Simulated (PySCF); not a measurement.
disulfane (H2S2), singlet, geometry from GFN2-xTB.

Input for PySCF:
```python
from pyscf import gto, scf, dft

mol = gto.Mole()
mol.atom = '''
    S    -0.89880885    0.02604772    0.48959929
    S     0.89707958    0.07839641   -0.48718121
    H    -1.52188329   -0.85435140   -0.30564322
    H     1.54955162   -0.81675470    0.26695388
'''
mol.basis = 'cc-pvdz'
mol.verbose = 4
mol.build()

mf = dft.RKS(mol)
mf.xc = 'pbe0'
mf.kernel()
mf.analyze()
```

Task: What is the computed HOMO energy (PBE0/cc-pVDZ in PySCF)?

Result: -7.33 eV

Task: Estimate the nuclear repulsion energy that PBE0/cc-pVDZ returns for this input.

Result: 85.5656 Eh
